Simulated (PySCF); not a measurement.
Run record: geometry optimisation, [Pt(CN)(CO)3]-, `N#[C][Pt-](<-[C-]#[O+])(<-[C-]#[O+])<-[C-]#[O+]`.

Computed with PBE0-D3(BJ)/def2-SVP geometry optimisation, gas phase, def2 core potentials past Kr (PySCF 2.14.0). Start geometry: GFN2-xTB. A driver script takes a list of jobs; this job's settings line and coordinates (Å) are shown.

Input:
```
{"job": {"xc": "PBE0", "basis": "def2-SVP", "d3": "d3bj", "grid": 1, "maxiter": 30, "shake": 0.03, "kind": "geom"}, "charge": -1, "multiplicity": 1}
Pt     0.060530    -0.072370    -0.232490
C     -0.008100    -0.019570     1.853840
N     -0.044100    -0.018820     2.985070
C      1.984520    -0.002030    -0.669440
O      3.010520    -0.044440    -0.932550
C     -0.954270     1.657830    -0.642490
O     -1.482600     2.621890    -0.861270
C     -0.905110    -1.606840    -0.676660
O     -1.528650    -2.585080    -0.849670
```

Output:
```
step   0  E = -551.46647193  max force = 0.270621
step   1  E = -551.49460961  max force = 0.065137
step   2  E = -551.49693314  max force = 0.014488
step   3  E = -551.49731848  max force = 0.003971
step   4  E = -551.49740711  max force = 0.005921
step   5  E = -551.49745939  max force = 0.003842
step   6  E = -551.49747397  max force = 0.001446
step   7  E = -551.49748146  max force = 0.003981
step   8  E = -551.49750200  max force = 0.004767
step   9  E = -551.49753031  max force = 0.001872
step  10  E = -551.49755303  max force = 0.000448
step  11  E = -551.49757321  max force = 0.000563
step  12  E = -551.49758992  max force = 0.000589
step  13  E = -551.49759801  max force = 0.000399
step  14  E = -551.49760221  max force = 0.000310
optimisation converged
```

Energies in Eh; «max force» is the largest Cartesian gradient component in Eh/bohr.

Question: How much energy does the optimisation release, in kJ/mol?

Answer: E(step 0) − E(last step) = 0.031130 Eh, which is 81.7 kJ/mol.

Main results: final energy -551.49760 Eh after 14 steps.

Question: Where do the atoms end?

Answer: 0.083 Å rms from the input after alignment:
```
atom  x, y, z in Å
Pt1   -0.0098   -0.0099   -0.1873
C2     0.2867   -0.0086    1.9032
N3     0.4485   -0.0084    3.0591
C4     1.7800   -0.0069   -0.9252
O5     2.8393   -0.0018   -1.3782
C6    -1.0045    1.6169   -0.5206
O7    -1.5979    2.5815   -0.7300
C8    -1.0081   -1.6336   -0.5191
O9    -1.6016   -2.5986   -0.7276
```

Question: Estimate the wall time. Hardware: one thread of an Arm Neoverse V1, shared host. And the peak memory of the process?

Answer: About 2.8 min, with 0.55 GiB resident at the peak, the Python interpreter and its libraries included.
Labels such as C1 count atoms from 1, the log's own numbers from 0.
